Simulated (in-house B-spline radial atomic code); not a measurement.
The outermost shell (largest non-relativistic mean radius) with and without relativity; Dirac values are averaged over j. Computed with an all-electron radial atomic-structure program (B-spline basis): non-relativistic Hartree-Fock and Dirac-Hartree-Fock, averages of the configuration (point nuclei without relativity, finite nuclei with it).

For ions that NIST doesn't list, the configuration is carried over from the isoelectronic series.

```tsv
ion	configuration	outermost shell	radius non-relativistic (bohr)	radius Dirac (bohr)	radius change (%)	level non-relativistic (eV)	level Dirac (eV)	spin-orbit splitting (eV)
Am3+	[Rn] 5f6	6p	1.7808	1.6741	-5.9928	-51.606	-55.679	12.48
Cm3+	[Rn] 5f7	6p	1.7545	1.6438	-6.3099	-52.406	-56.867	13.369
Bk3+	[Rn] 5f8	6p	1.7298	1.6153	-6.6209	-53.171	-58.023	14.295
Cf3+	[Rn] 5f9	6p	1.7065	1.5882	-6.9278	-53.903	-59.153	15.262
Es3+	[Rn] 5f10	6p	1.6844	1.5626	-7.2324	-54.608	-60.264	16.274
Fm3+	[Rn] 5f11	6p	1.6634	1.5381	-7.5358	-55.287	-61.36	17.335
Md3+	[Rn] 5f12	6p	1.6434	1.5146	-7.839	-55.944	-62.447	18.447
No3+	[Rn] 5f13	6p	1.6244	1.4921	-8.1428	-56.581	-63.528	19.616
Lr3+	[Rn] 5f14	6p	1.6061	1.4704	-8.4476	-57.199	-64.607	20.844
Rf3+	[Rn] 5f14 7s1	?	?	?	?	?	?	?
Db3+	[Rn] 5f14 6d2	6d	2.0028	2.0719	3.4544	-33.825	-31.835	1.1928
Sg3+	[Rn] 5f14 6d3	6d	1.9191	1.9807	3.2093	-35.776	-33.711	1.4716
Bh3+	[Rn] 5f14 6d4	?	?	?	?	?	?	?
Hs3+	[Rn] 5f14 6d4 7s1	?	?	?	?	?	?	?
Mt3+	[Rn] 5f14 6d5 7s1	7s	2.9019	2.3566	-18.791	-29.689	-37.823	-
Ds3+	[Rn] 5f14 6d5 7s2	7s	2.7759	2.2639	-18.444	-31.343	-39.754	-
```

**Question.** Fill in the row of Rf3+.

**Answer.** outermost shell: 7s; radius non-relativistic (bohr): 3.2751; radius Dirac (bohr): 2.7935; radius change (%): -14.705; level non-relativistic (eV): -26.044; level Dirac (eV): -30.696.

**Question.** Fill in the row of Bh3+.

**Answer.** outermost shell: 6d; radius non-relativistic (bohr): 1.8446; radius Dirac (bohr): 1.8998; radius change (%): 2.9959; level non-relativistic (eV): -37.711; level Dirac (eV): -35.572; spin-orbit splitting (eV): 1.7705.

**Question.** Fill in the row of Hs3+.

**Answer.** outermost shell: 7s; radius non-relativistic (bohr): 2.9635; radius Dirac (bohr): 2.4308; radius change (%): -17.976; level non-relativistic (eV): -29.032; level Dirac (eV): -36.414.

Time and hardware: 32 timed runs behind this took 0.11 to 3.3 s of wall time each (median 0.95 s), on one thread (processor not recorded).
